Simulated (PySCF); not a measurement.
# Cost against result

Saddle point of CH4BF2N, closed shell (BHF₂ ([F][BH][F]) + CH₃N ([CH2][NH]) → CH₄BF₂N ([CH3][NH][B]([F])[F]); bonds formed: H2–C6; dative contacts that become bonds: B1–N5; bonds broken: B1–H2), PBE0-D4/def2-TZVP structure:

B1  (-0.493, -0.811, 0.153)
H2  (0.722, -0.947, 0.542)
F3  (-0.759, -1.660, -0.867)
F4  (-1.312, -0.822, 1.244)
N5  (-0.563, 0.789, -0.398)
C6  (0.737, 0.683, -0.311)
H7  (-0.952, 1.361, 0.345)
H8  (1.354, 1.247, 0.393)
H9  (1.266, 0.160, -1.103)
(Å)

Barriers are electronic and count from the start structure reached by relaxing down the imaginary mode.

Computed with PySCF 2.14 with density fitting (its default auxiliary sets; JK sets also for MP2 and CCSD(T)) (basis: as named in each row); correlated methods freeze the cores. B3LYP uses VWN-RPA correlation. Extrapolation: Hartree–Fock as exp(−7.88 √X), correlation as X^−2.97.

Times are rough, for one single point on 4 threads of a shared host (Arm Neoverse V2).

The estimate by CCSD(T) at an estimated basis limit (MP2 extrapolated from triple and quadruple zeta, plus CCSD(T) − MP2 in triple zeta) is 1.616 eV.

```csv
method,basis,time (s),barrier (eV),method less estimate
HF,STO-3G,under 1,2.031,0.415
B3LYP-D4,6-31G,3,1.976,0.361
PBE0-D4,def2-SVP,4,1.380,-0.235
PBE-D4,def2-SVP,4,1.274,-0.341
MP2,def2-QZVPP,5,1.604,-0.011
SPW92,def2-TZVPP,10,1.241,-0.375
PBE0-D4,def2-TZVPP,11,1.402,-0.214
BHLYP-D4,def2-TZVPP,11,1.630,0.014
B3LYP-D4,def2-TZVPP,12,1.534,-0.082
PBE-D4,def2-TZVPP,13,1.321,-0.295
r2SCAN-D4,def2-TZVPP,30,1.368,-0.248
CCSD(T),def2-SVP,37,1.674,0.058
wB97M-V,def2-TZVPP,150,1.486,-0.129
CCSD(T),def2-TZVPP,740,1.611,-0.005
```

All methods are single points on the PBE0-D4 structures.

No T1 diagnostic of these runs exceeds 0.017.

Labels in which every atom is bracketed show which atoms are joined, not bond orders.
